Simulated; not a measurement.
Values are calculated unless marked as measured or tabulated.
Po IX, 76 electrons, occupied as [Xe] 4f14 5d8. Level of theory: non-relativistic Kohn-Sham, PBE, spin-polarised, spherical densities, point nucleus; open shells are filled with parallel spins first (spin-orbit coupling, left out, can overturn this in heavy ions); relativity is left out, which matters for an element this heavy (a radial shooting solver on a logarithmic mesh with Libxc functionals).

X-ray form factor f0, the Fourier transform of the density (f0(0) = 76):

sin(theta)/lambda (1/angstrom)  f0 (electrons)
0.05                                    75.537
0.1                                     74.186
0.15                                    72.060
0.2                                     69.326
0.25                                    66.174
0.3                                     62.800
0.4                                     56.030
0.5                                     49.921
0.6                                     44.776
0.8                                     36.875
1                                       30.779
1.25                                    24.604
1.5                                     20.019
2                                       14.934

Timing: the calculation behind this took 0.21 s on one thread (processor not recorded).
